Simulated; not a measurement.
**Molecular dynamics of BCl2FH2O**

Input file:

```yaml
crystal:
  periodic: [false, false, false]
  atoms:
    - { symbol: B, position_ang: [-0.030308, 0.166914, 0.109373] }
    - { symbol: Cl, position_ang: [0.193233, -0.115267, 2.130512] }
    - { symbol: Cl, position_ang: [1.360323, -0.511132, -0.766354] }
    - { symbol: O, position_ang: [-1.303018, -0.012919, -0.297031] }
    - { symbol: H, position_ang: [-1.409914, -0.737267, -0.919726] }
    - { symbol: F, position_ang: [0.188931, 1.686836, 0.412033] }
    - { symbol: H, position_ang: [0.273552, 1.338035, 1.470394] }
basis:
  gaussian: { orbitals: def2-SVP }
hamiltonian:
  xc: pbe0
  dispersion: d4
md:
  timestep: 0.5
  n_steps: 200
  ensemble: nve
  temperature: 100.0
  initial_velocities: maxwell_boltzmann
  seed: 9048
```

Launched with:

```bash
$ dft run input.yaml --threads 2 --pin off --max-ram 3072MiB --backend cpu --events-out ev --progress --plain --runs-dir out
```

It starts at the highest image of a converged band. Of that band: The profile has 2 maxima (images 1, 4) with wells between them (image 3): this band takes more than one step, which may be the mechanism or a detour left from its start path. A structure lower than the first end lies on the path between it and the top, so the climb from that side starts below the end, which may itself be a saddle point or a shallow side well. A vibrational analysis at the climbing image gives one clearly imaginary mode, 729i cm⁻¹: a first-order saddle point.

Output, in part (step lines, the closing report, with atoms numbered from 0):

```
md step     0: t =     0.00 fs  T =   100.0 K  F+E_penalty+E_count = -30495.52678110 eV  E_kin = 0.064630 eV  conserved = -30495.46215110 eV  (26 SCF iters)
md step     1: t =     0.50 fs  T =    97.6 K  F+E_penalty+E_count = -30495.52520790 eV  E_kin = 0.063103 eV  conserved = -30495.46210534 eV  (31 SCF iters)
md step     2: t =     1.00 fs  T =    91.5 K  F+E_penalty+E_count = -30495.52112657 eV  E_kin = 0.059119 eV  conserved = -30495.46200779 eV  (25 SCF iters)
md step     3: t =     1.50 fs  T =    83.8 K  F+E_penalty+E_count = -30495.51603330 eV  E_kin = 0.054128 eV  conserved = -30495.46190486 eV  (23 SCF iters)
md step     4: t =     2.00 fs  T =    76.9 K  F+E_penalty+E_count = -30495.51152525 eV  E_kin = 0.049687 eV  conserved = -30495.46183863 eV  (24 SCF iters)
md step     5: t =     2.50 fs  T =    72.4 K  F+E_penalty+E_count = -30495.50863604 eV  E_kin = 0.046804 eV  conserved = -30495.46183203 eV  (24 SCF iters)
md step     6: t =     3.00 fs  T =    70.5 K  F+E_penalty+E_count = -30495.50746889 eV  E_kin = 0.045586 eV  conserved = -30495.46188288 eV  (24 SCF iters)
md step     7: t =     3.50 fs  T =    70.0 K  F+E_penalty+E_count = -30495.50723179 eV  E_kin = 0.045267 eV  conserved = -30495.46196478 eV  (24 SCF iters)
[... lines left out ...]
Total energy: -30496.49110665 eV, -1120.7253769054 hartree
Atom 0 at    -0.021980     0.563245    -0.458173 Å, force    -0.695256    -0.985240    -1.557562 eV/Å
Atom 1 at     0.238694    -0.336184     2.877212 Å, force    -0.015240    -0.187980     0.323824 eV/Å
Atom 2 at     1.337525    -0.475428    -0.867606 Å, force     0.457940    -0.048107     0.320805 eV/Å
Atom 3 at    -1.268679     0.089664    -0.579454 Å, force    -0.416866     1.190769     0.688678 eV/Å
Atom 4 at    -1.454584    -0.797641    -0.842599 Å, force     0.281342    -0.874350    -0.088991 eV/Å
Atom 5 at     0.125025     1.852073    -0.366160 Å, force     0.363194     0.700011     0.645254 eV/Å
Atom 6 at     0.091342    -1.080757     3.929918 Å, force     0.024885     0.204898    -0.332011 eV/Å
Dipole moment:    -0.211258    -0.550235     0.267305 e Å
```

The steps, from the saved trajectory:

| time (fs) | T (K) | potential energy less start (eV) | conserved less start (meV/atom) |
| --- | --- | --- | --- |
| 0 | 100 | 0.000 | 0.00 |
| 3 | 71 | 0.019 | 0.04 |
| 6 | 50 | 0.033 | 0.05 |
| 9 | 64 | 0.023 | 0.01 |
| 12 | 52 | 0.031 | 0.02 |
| 15 | 28 | 0.047 | 0.05 |
| 18 | 44 | 0.036 | 0.03 |
| 21 | 53 | 0.031 | 0.01 |
| 24 | 34 | 0.043 | 0.04 |
| 27 | 48 | 0.034 | 0.05 |
| 30 | 86 | 0.009 | 0.01 |
| 33 | 108 | -0.005 | 0.03 |
| 36 | 175 | -0.048 | 0.06 |
| 39 | 356 | -0.165 | 0.04 |
| 42 | 622 | -0.338 | 0.01 |
| 45 | 905 | -0.520 | 0.02 |
| 48 | 1137 | -0.670 | 0.01 |
| 51 | 1257 | -0.748 | 0.00 |
| 54 | 1350 | -0.808 | 0.02 |
| 57 | 1476 | -0.889 | 0.02 |
| 60 | 1534 | -0.927 | 0.01 |
| 63 | 1521 | -0.918 | 0.01 |
| 66 | 1504 | -0.907 | 0.03 |
| 69 | 1490 | -0.898 | 0.03 |
| 72 | 1481 | -0.892 | 0.01 |
| 75 | 1506 | -0.908 | 0.03 |
| 78 | 1611 | -0.976 | 0.04 |
| 81 | 1719 | -1.047 | -0.01 |
| 84 | 1709 | -1.040 | 0.01 |
| 87 | 1672 | -1.016 | 0.04 |
| 90 | 1692 | -1.029 | 0.03 |
| 93 | 1697 | -1.032 | -0.01 |
| 96 | 1630 | -0.988 | 0.03 |
| 99 | 1593 | -0.965 | 0.05 |

The run went to its last step. The conserved energy stayed within 0.062 meV per atom of its start (net change 0.038 meV per atom), so the integration is sound. The kinetic energy rose, since the run started high on the potential surface and went downhill. It ends in pieces (BClFHO + ClH), so much of that is their flight and rotation, not heat. A run of 0.1 ps of so small a system gives no equilibrium averages. The orbitals stay closed-shell, which can raise the energy where a bond breaks towards radicals; this wasn't checked here.

Between its relaxed ends the band would form B1–F6, Cl2–H7 and break B1–Cl2, F6–H7. These pairs go: B1–F6 1.57 → 1.30 Å, Cl2–H7 1.60 → 1.30 Å, B1–Cl2 2.05 → 3.46 Å, F6–H7 1.12 → 5.20 Å. In the last frame they stand as after the step (other bonds may differ from the relaxed reactants and products). It ends as BClFHO + ClH. Pairs count as bonded within 1.25 times the sum of covalent radii (0.12 Å more for H–H).

Last frame:

```xyz
7
Properties=species:S:1:pos:R:3
B -0.022 0.563 -0.458
Cl 0.239 -0.336 2.877
Cl 1.337 -0.475 -0.868
O -1.269 0.090 -0.580
H -1.455 -0.798 -0.843
F 0.125 1.852 -0.366
H 0.091 -1.081 3.930
```

The run took 6.7 min on 2 threads of Arm Neoverse V1, on a shared host, peak memory 0.18 GiB.
